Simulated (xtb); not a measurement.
xtb input (GFN1-xTB):

```bash
xtb mol.xyz --gfn 1 --sp --chrg 0 --uhf 0
```
mol.xyz:
```
8

B     -0.92049891     0.12882452    -0.02652251
N      0.72102801    -0.10090842     0.02077512
H     -1.31712121    -0.63207209    -0.87706333
H     -1.06386077     1.29338918    -0.31449670
H     -1.30555189    -0.14538387     1.08533924
H      0.94651716    -1.06267980     0.25797112
H      1.15235918     0.50227379     0.71520736
H      1.14295601     0.10670910    -0.87977095
```

End of the output:

```
         :::::::::::::::::::::::::::::::::::::::::::::::::::::
         ::                     SUMMARY                     ::
         :::::::::::::::::::::::::::::::::::::::::::::::::::::
         :: total energy              -7.822296885105 Eh    ::
         :: gradient norm              0.015249057454 Eh/a0 ::
         :: HOMO-LUMO gap              5.967358575347 eV    ::
         ::.................................................::
         :: SCC energy                -7.908447987442 Eh    ::
         :: -> electrostatic           0.025706708332 Eh    ::
         :: repulsion energy           0.087530419842 Eh    ::
         :: dispersion energy         -0.001379317505 Eh    ::
         :: halogen bond corr.         0.000000000000 Eh    ::
         :: add. restraining           0.000000000000 Eh    ::
         :: total charge              -0.000000000000 e     ::
         :::::::::::::::::::::::::::::::::::::::::::::::::::::

           -------------------------------------------------
          |                Property Printout                |
           -------------------------------------------------

    * Orbital Energies and Occupations

         #    Occupation            Energy/Eh            Energy/eV
      -------------------------------------------------------------
         1        2.0000           -0.8188274             -22.2814
         2        2.0000           -0.6071243             -16.5207
         3        2.0000           -0.6071243             -16.5207
         4        2.0000           -0.5620827             -15.2950
         5        2.0000           -0.4692646             -12.7693
         6        2.0000           -0.4019270             -10.9370
         7        2.0000           -0.4019270             -10.9370 (HOMO)
         8                         -0.1826306              -4.9696 (LUMO)
         9                         -0.1037420              -2.8230
        10                         -0.1037420              -2.8230
        11                         -0.0382066              -1.0397
        12                         -0.0001215              -0.0033
        13                         -0.0001215              -0.0033
        14                          0.0479505               1.3048
        15                          0.1979658               5.3869
        16                          0.1979658               5.3869
        17                          0.2968332               8.0772
        18                          0.3478623               9.4658
       ...                                ...                  ...
Note: The following floating-point exceptions are signalling: IEEE_DENORMAL
normal termination of xtb
        20                          0.6349969              17.2791
      -------------------------------------------------------------
                  HL-Gap            0.2192964 Eh            5.9674 eV
             Fermi-level           -0.2922788 Eh           -7.9533 eV

  Mulliken/CM5 charges         n(s)   n(p)   n(d)
     1B     0.03782 -0.27107   0.881  2.081  0.000
     2N    -0.30800 -0.87710   1.462  3.846  0.000
     3H    -0.13002 -0.02588   1.130  0.000  0.000
     4H    -0.13002 -0.02588   1.130  0.000  0.000
     5H    -0.13002 -0.02588   1.130  0.000  0.000
     6H     0.22008  0.40860   0.780  0.000  0.000
     7H     0.22008  0.40860   0.780  0.000  0.000
     8H     0.22008  0.40860   0.780  0.000  0.000

Wiberg/Mayer (AO) data.
largest (>0.10) Wiberg bond orders for each atom

 ---------------------------------------------------------------------------
     #   Z sym  total        # sym  WBO       # sym  WBO       # sym  WBO
 ---------------------------------------------------------------------------
     1   5 B    3.548 --     3 H    0.965     5 H    0.965     4 H    0.965
                             2 N    0.621
     2   7 N    3.433 --     8 H    0.939     6 H    0.939     7 H    0.939
                             1 B    0.621
     3   1 H    0.985 --     1 B    0.965
     4   1 H    0.985 --     1 B    0.965
     5   1 H    0.985 --     1 B    0.965
     6   1 H    0.968 --     2 N    0.939
     7   1 H    0.968 --     2 N    0.939
     8   1 H    0.968 --     2 N    0.939
 ---------------------------------------------------------------------------

Topologies differ in total number of bonds
Writing topology from bond orders to xtbtopo.mol

 dipole moment from electron density (au)
     X       Y       Z
   2.4204  -0.3387   0.0697  total (Debye):    6.214

           -------------------------------------------------
          | TOTAL ENERGY               -7.822296885105 Eh   |
          | GRADIENT NORM               0.015249057454 Eh/α |
          | HOMO-LUMO GAP               5.967358575347 eV   |
           -------------------------------------------------

------------------------------------------------------------------------
------------------------------------------------------------------------
 total:
 SCF:
```
